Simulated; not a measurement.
`C[Si](F)(Cl)Br` + H₂Se → `C[Si](F)(Cl)[SeH]` + HBr at 400 K and 1 bar (ligand exchange at the Si–Br bond).

Isolated molecules relaxed with PBE0-D4/def2-TZVP; ΔE leaves out vibrations. CCSD(T)/CBS adds triple-zeta CCSD(T) − MP2 to the extrapolated MP2 energy (def2 sets, frozen cores). For Br, Se outer-core shells are correlated without core-valence functions, which leaves a few kJ/mol of doubt a bond. Scalar relativity is left out up to krypton. One conformer a species, not always the lowest.

| species | CCSD(T)/CBS energy (Eh) | H − E (kJ/mol) | S (J/(mol·K)) |
| --- | --- | --- | --- |
| `C[Si](F)(Cl)Br` | -3462.01883 | 145.6 | 391.3 |
| H₂Se | -2401.89790 | 49.4 | 229.5 |
| `C[Si](F)(Cl)[SeH]` | -3289.98488 | 168.0 | 410.1 |
| HBr | -2573.91920 | 27.6 | 207.2 |

H − E and S are ideal-gas, rigid-rotor, harmonic terms from PBE0-D4/def2-TZVP, for one conformer and one mirror image of each species. 1 Eh = 2625.50 kJ/mol, R = 8.31446 J/(mol·K).

Q: By hand: ΔE, ΔH, ΔS and ΔG.

A: ΔE = (-3289.98488) + (-2573.91920) − (-3462.01883) − (-2401.89790) = 0.01265 Eh = 33.2 kJ/mol. Δ(H − E) = 168.0 + 27.6 − 145.6 − 49.4 = 0.6, so ΔH = 33.8 kJ/mol. ΔS = 410.1 + 207.2 − 391.3 − 229.5 = -3.5 J/(mol·K). ΔG = 33.8 − 400 × (-3.5)/1000 = 35.2 kJ/mol.

Q: By hand: the equilibrium constant, and the temperature at which ΔG would vanish if ΔH and ΔS stayed fixed.

A: log₁₀ K = −ΔG/(RT ln 10) = -4.6. ΔH and −TΔS have one sign here, so there is no such temperature.

The number of gas molecules stays the same, so ΔS is small and ΔH decides. A doubt of 5 kJ/mol in ΔE shifts log₁₀ K by 0.7 here. Other conformers and mirror images would add mixing entropy, several J/(mol·K) or more a flexible species. These are equilibria of isolated gas molecules and say nothing of rates. Largest T1 diagnostic: 0.010 (customary marks: 0.02 for closed shells, 0.045 for open ones).

ΔS is within the doubt of such terms, so its sign, and with it that verdict, could turn.

Wall-clock times of runs on species here (2 to 9 atoms): PBE0-D4/def2-TZVP relaxation (4 runs), 2.5 to 57 s each; PBE0-D4/def2-TZVP vibrational analysis (4 runs), 3.5 s to 5.4 min each. They ran on 2 to 4 threads of AMD EPYC 7R13 or Arm Neoverse N1 (where recorded). Some hosts were shared, so the times are rough. The program was a development build.
